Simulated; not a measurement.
Computed order of ionisation of bismuth. At each step one electron was removed from each of the four highest sub-shells of the ion before, moves of one valence electron (up to charge 6) and the configuration listed by NIST were tried, and the lowest configuration was kept. Method: scalar-relativistic Kohn-Sham, LDA (Slater exchange, Perdew-Wang correlation), spin-polarised, spherical densities, finite nucleus; Fermi nuclear charge, rms radius of each element as measured or else 0.836 A^(1/3) + 0.57 fm; computed with a radial shooting solver on a logarithmic mesh with Libxc functionals. Open shells are filled with parallel spins first.

Bi: lowest configuration found [Hg] 6p3; NIST configuration same; margin to the next tried (eV) 10.155; IE (eV) 8.647; NIST IE (eV) 7.286; kind exp.
Bi+: lowest configuration found [Hg] 6p2; NIST configuration same; margin to the next tried (eV) 9.165; IE (eV) 15.971; NIST IE (eV) 16.703; kind exp.
Bi2+: lowest configuration found [Hg] 6p1; NIST configuration same; margin to the next tried (eV) 10.345; IE (eV) 23.894; NIST IE (eV) 25.571; kind exp.
Bi3+: lowest configuration found [Hg]; NIST configuration same; margin to the next tried (eV) 11.764; IE (eV) 45.652; NIST IE (eV) 45.4; kind exp.
Bi4+: lowest configuration found [Xe] 4f14 5d10 6s1; NIST configuration same; margin to the next tried (eV) 13.632; IE (eV) 57.278; NIST IE (eV) 54.86; kind exp.
Bi5+: lowest configuration found [Xe] 4f14 5d10; NIST configuration same; margin to the next tried (eV) 18.410; IE (eV) 89.437; NIST IE (eV) 88; kind semi-emp.
Bi6+: lowest configuration found [Xe] 4f14 5d9; NIST configuration same; margin to the next tried (eV) 21.561; IE (eV) 106.96; NIST IE (eV) 103; kind theory
Bi7+: lowest configuration found [Xe] 4f14 5d8; NIST configuration same; margin to the next tried (eV) 72.266; IE (eV) 125.10; NIST IE (eV) 122; kind theory
Bi8+: lowest configuration found [Xe] 4f14 5d7; NIST configuration same; margin to the next tried (eV) 73.543; IE (eV) 143.79; NIST IE (eV) 143; kind theory
Bi9+: lowest configuration found [Xe] 4f14 5d6; NIST configuration same; margin to the next tried (eV) 74.856; IE (eV) 162.95; NIST IE (eV) 161; kind theory
Bi10+: lowest configuration found [Xe] 4f14 5d5; NIST configuration same; margin to the next tried (eV) 76.211; IE (eV) 187.80; NIST IE (eV) 183; kind theory
Bi11+: lowest configuration found [Xe] 4f14 5d4; NIST configuration same; margin to the next tried (eV) 72.314; IE (eV) 208.50; NIST IE (eV) 208; kind theory
Bi12+: lowest configuration found [Xe] 4f14 5d3; NIST configuration same; margin to the next tried (eV) 74.376; IE (eV) 229.65; NIST IE (eV) 229; kind theory
Bi13+: lowest configuration found [Xe] 4f14 5d2; NIST configuration same; margin to the next tried (eV) 76.541; IE (eV) 251.20; NIST IE (eV) 252; kind theory

Reference values: NIST Atomic Spectra Database (exp. = measured, semi-emp. = semi-empirical, theory = theoretical value adopted there). Open shells are spherical and high-spin; term and fine-structure splittings are not resolved. Spin-orbit splitting is averaged out at the scalar-relativistic level.

Beside tabulated values, note that scalar-relativistic runs lack spin-orbit coupling.

Time and hardware: 15 timed runs behind this needed 0.33 to 5.8 s of wall time each (median 0.34 s), on one thread (processor not recorded).
